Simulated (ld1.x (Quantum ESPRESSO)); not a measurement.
Ba: RRKJ pseudisation with PBEsol, scalar-relativistic reference atom.

- Element: Ba (Z = 56)
- Generator: ld1.x (Quantum ESPRESSO) 7.5
- Type: norm-conserving RRKJ (Kleinman–Bylander form)
- Functional: PBEsol
- Relativity: scalar-relativistic
- Frozen core: [Xe]
- Valence charge: 2
- Reference configuration: 5d0 6s2 6p0
- Partial waves: 6s (bound): rc 4.20 bohr; 6p (bound, empty): rc 3.95 bohr; 5d (bound, empty): rc 4.00 bohr
- Local potential: the d channel
- Core correction: none

(1) Is a potential produced?

## Answers

(1) No. ld1.x (Quantum ESPRESSO) 7.5 stopped with "compute_chi: n is too large": the Bessel-function wave could not be built (negative determinant in compute_phi), and the routine for χ then failed on it.

Run time: the run behind this lasted 0.15 s of wall time on one thread (processor not recorded).
